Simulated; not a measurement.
Results of a calculation; reference values are marked as such.
All-electron atom: Rf in [Rn] 5f12 6d2 7s2 7p2 (not the ground configuration).

Code: a radial shooting solver on a logarithmic mesh with Libxc functionals. Model: scalar-relativistic Kohn-Sham, PBE, spin-polarised, spherical densities, finite nucleus; open shells are filled with parallel spins first (spin-orbit coupling, left out, can overturn this in heavy ions); Fermi nuclear charge, rms radius 5.95 fm (estimated from 0.836 A^(1/3) + 0.57 fm).

Energy parts (eV):
part                       energy
total                 -1046529.01
kinetic                1308921.92
electron-nucleus      -2719284.62
Hartree                 379930.23
exchange-correlation    -16096.54

Orbitals (lengths in bohr, moments of r in powers of bohr; r(max) is where P^2 peaks):
\begin{tabular}{lrrrrrr}
orbital & occ. & eigenvalue (eV) & <r^4> & <r> & r(max) & <1/r> \\ \hline
1s up & 1 & -157664.3 & 9.865e-08 & 0.01124 & 0.006353 & 156.3 \\
1s down & 1 & -157664.3 & 9.865e-08 & 0.01124 & 0.006353 & 156.3 \\
2s up & 1 & -30998.88 & 0.00001262 & 0.04712 & 0.03947 & 36.92 \\
2s down & 1 & -30998.81 & 0.00001262 & 0.04712 & 0.03947 & 36.92 \\
2p up & 3 & -24431.77 & 0.00001338 & 0.04576 & 0.03521 & 28.35 \\
2p down & 3 & -24431.71 & 0.00001338 & 0.04576 & 0.03521 & 28.35 \\
3s up & 1 & -8138.936 & 0.0004448 & 0.1222 & 0.1129 & 13.40 \\
3s down & 1 & -8138.537 & 0.0004447 & 0.1222 & 0.1129 & 13.40 \\
3p up & 3 & -6364.176 & 0.0005948 & 0.1295 & 0.1191 & 11.05 \\
3p down & 3 & -6363.742 & 0.0005948 & 0.1295 & 0.1191 & 11.05 \\
3d up & 5 & -5110.158 & 0.0004698 & 0.1187 & 0.09804 & 10.07 \\
3d down & 5 & -5109.791 & 0.0004697 & 0.1187 & 0.09804 & 10.07 \\
4s up & 1 & -2232.730 & 0.008480 & 0.2615 & 0.2503 & 5.875 \\
4s down & 1 & -2232.444 & 0.008480 & 0.2615 & 0.2503 & 5.874 \\
4p up & 3 & -1656.149 & 0.01274 & 0.2875 & 0.2739 & 4.964 \\
4p down & 3 & -1655.911 & 0.01274 & 0.2875 & 0.2739 & 4.964 \\
4d up & 5 & -1178.168 & 0.01556 & 0.2969 & 0.2764 & 4.467 \\
4d down & 5 & -1177.895 & 0.01555 & 0.2969 & 0.2764 & 4.467 \\
4f up & 7 & -707.6759 & 0.01511 & 0.2850 & 0.2349 & 4.124 \\
4f down & 7 & -707.2677 & 0.01509 & 0.2850 & 0.2350 & 4.124 \\
5s up & 1 & -544.1349 & 0.1319 & 0.5250 & 0.5051 & 2.745 \\
5s down & 1 & -542.9515 & 0.1317 & 0.5247 & 0.5049 & 2.747 \\
5p up & 3 & -356.6914 & 0.2285 & 0.5986 & 0.5692 & 2.306 \\
5p down & 3 & -355.2636 & 0.2281 & 0.5983 & 0.5690 & 2.308 \\
5d up & 5 & -189.0866 & 0.4182 & 0.6843 & 0.6307 & 1.953 \\
5d down & 5 & -187.5209 & 0.4174 & 0.6839 & 0.6303 & 1.954 \\
6s up & 1 & -92.2571 & 2.751 & 1.117 & 1.035 & 1.200 \\
6s down & 1 & -90.6092 & 2.743 & 1.117 & 1.035 & 1.201 \\
6p up & 3 & -45.7376 & 7.011 & 1.394 & 1.251 & 0.9328 \\
6p down & 3 & -44.0280 & 6.978 & 1.392 & 1.250 & 0.9339 \\
5f up & 7 & -34.9240 & 1.660 & 0.8963 & 0.7328 & 1.460 \\
5f down & 5 & -33.2502 & 1.652 & 0.8954 & 0.7322 & 1.462 \\
7s up & 1 & -10.4137 & 124.2 & 2.846 & 2.494 & 0.4433 \\
6d up & 2 & -9.1248 & 48.90 & 2.132 & 1.709 & 0.6012 \\
7s down & 1 & -8.6339 & 132.4 & 2.875 & 2.494 & 0.4398 \\
6d down & 0 & -7.3302 & 50.85 & 2.139 & 1.706 & 0.6009 \\
7p up & 2 & -3.4353 & 606.0 & 4.127 & 3.487 & 0.3017 \\
7p down & 0 & -1.9629 & 807.4 & 4.363 & 3.591 & 0.2862 \\
\end{tabular}

The highest occupied level is 7p up at -3.435 eV. The configuration is held as typed, so some empty levels lie below it. The electron density at the nucleus is 1.951e+07 e/bohr^3 (large components only). The spin density at the nucleus is -45.74 e/bohr^3 (1s -0.96, 2s -4.83, 3s -17.21, 4s 18.76, 5s -49.20, 6s -4.80, 7s 12.49). Summed over all electrons, <r^2> = 106.7 bohr^2, which gives a Langevin (diamagnetic) susceptibility term of -84.5 x 10^-6 cm^3/mol.

Time and hardware: the run behind this took 0.6 s (wall time) on one thread (processor not recorded).
